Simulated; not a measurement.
Basis-set extrapolation for C$_{3}$H$_{8}$BN, SMILES `CN1CBC1` (PBE0-D4/def2-TZVP geometry, frozen core, the Gaussian-basis code of the program). Multiplicity 1, RHF reference.

```csv
,def2-TZVPP,def2-QZVPP
HF,-197.401757,-197.411054
MP2 correlation,-0.818028,-0.870878
CCSD(T) correlation,-0.899248,not run
```

Energies in hartree. Use E(X) = E(∞) + A·exp(−7.88·√X) for Hartree–Fock and E(X) = E(∞) + B·X^(−2.97) for correlation, with X = 3 and 4, and add CCSD(T) minus MP2 of the smaller set to the MP2 limit.

**Question.** What is the CCSD(T) energy at the basis-set limit?

**Answer.** HF limit: -197.411054 + (-0.009297) × 0.13774 = -197.41233. MP2 limit: -0.870878 + (-0.052850) × 0.74074 = -0.91003. Higher-order term: -0.899248 − (-0.818028) = -0.08122. Total: -198.40358 hartree, 269.3 kJ/mol below CCSD(T)/def2-TZVPP.

Wall-clock times of runs on this molecule (13 atoms): PBE0-D4/def2-TZVPP single point, 2.8 s; PBE0-D4/def2-TZVP vibrational analysis, 2.7 min. They ran on 4 threads (processor not recorded). The program was a development build.
